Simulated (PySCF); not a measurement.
## [Cr(NCO)6]3-: what the settings change

[Cr(NCO)6]3-: Cr(III) (d3), charge -3. The structure is a PBE0-D3(BJ)/def2-SVP, IEF-PCM water geometry optimised for multiplicity 4; coordination octahedral, point group C1, metal–donor distances 2.01 Å.

```
19

Cr    0.000    0.000    0.000
N     2.007    0.001    0.001
C     3.191    0.022    0.033
O     4.392    0.042    0.064
N    -2.007    0.001    0.000
C    -3.191    0.012    0.003
O    -4.392    0.024    0.006
N     0.000    2.007    0.001
C    -0.049    3.191    0.028
O    -0.094    4.391    0.054
N     0.000   -2.007    0.001
C     0.007   -3.191    0.029
O     0.013   -4.392    0.055
N     0.000    0.000    2.006
C     0.019   -0.014    3.191
O     0.036   -0.028    4.392
N     0.000    0.001   -2.008
C    -0.010   -0.004   -3.193
O    -0.020   -0.008   -4.394
```

Method (PySCF 2.14, density fitting): CASSCF(3,5) with orbitals averaged over all microstates of the shell, strongly contracted NEVPT2 on the averaged canonical orbitals; basis x2c-TZVPall on the metal, x2c-SVPall elsewhere; spin-free X2C; IEF-PCM water; spin-orbit coupling by state interaction with the mean-field operator over all roots.

Base run: NEVPT2 ground state 4A2g-like, next 2Eg-like at 16850, then 2Eg-like at 16850 cm⁻¹, 10Dq(CASSCF) 16474, B(CASSCF) 1015, ζ 258 cm⁻¹, g 1.972 1.972 1.972, μeff(300 K) 3.84 μB.

Question: What happens with orbitals averaged over the highest spin alone?

Answer: NEVPT2 ground state 4A2g-like, next 2Eg-like at 17017, then 2Eg-like at 17017 cm⁻¹, 10Dq(CASSCF) 16463, B(CASSCF) 1039, ζ 263 cm⁻¹, g 1.970 1.970 1.970, μeff(300 K) 3.84 μB.

NEVPT2 lifts 4T2g-like from 16506 to 19348 cm⁻¹; on the d shell alone it tends to overshoot states that fill the eg-type orbitals. NEVPT2 on the d shell alone tends to put d–d bands too high for such charged or covalently bound ions.

Timing: of two timed runs behind this (inputs of 19 atoms), the shorter took 1.7 min of wall time and the longer 1.9 min, on one thread of Arm Neoverse V2. The hosts were shared, so the times are rough.
